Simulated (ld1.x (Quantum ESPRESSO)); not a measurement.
## Building the ultrasoft potential for Ni (Z = 28) (PBE, scalar-relativistic).

```json
{
  "Element": "Ni",
  "Generator": "ld1.x (Quantum ESPRESSO) 7.5",
  "Type": "ultrasoft",
  "Functional": "PBE",
  "Relativity": "scalar-relativistic",
  "Frozen core": "[Ne]",
  "Valence charge": "18",
  "Reference configuration": "3s2 3p6 3d8 4s1 4p1",
  "Partial waves": "3s (bound): rcut 1.05, rcutus 1.40 bohr; 4s (bound): rcut 1.05, rcutus 1.40 bohr; 3p (bound): rcut 1.20, rcutus 1.40 bohr; 4p (bound): rcut 1.20, rcutus 1.40 bohr; 3d (bound): rcut 0.75, rcutus 0.90 bohr; 3d channel at 2.35 Ry: rcut 0.75, rcutus 0.90 bohr",
  "Local potential": "all-electron potential smoothed inside 0.75 bohr (lloc = -1)",
  "Core correction": "Bessel-smoothed model core, default radius (core density twice the valence density)",
  "Augmentation charge": "PSQ, radius 0.60 bohr"
}
```

Problem. Does this generation succeed?

Solution. No. ld1.x (Quantum ESPRESSO) 7.5 stopped with "chargeps: negative rho": the spherical valence density built from the smooth waves and the augmentation charge turned negative at some radius.

Run time: the run behind this lasted 0.18 s of wall time on one thread (processor not recorded).
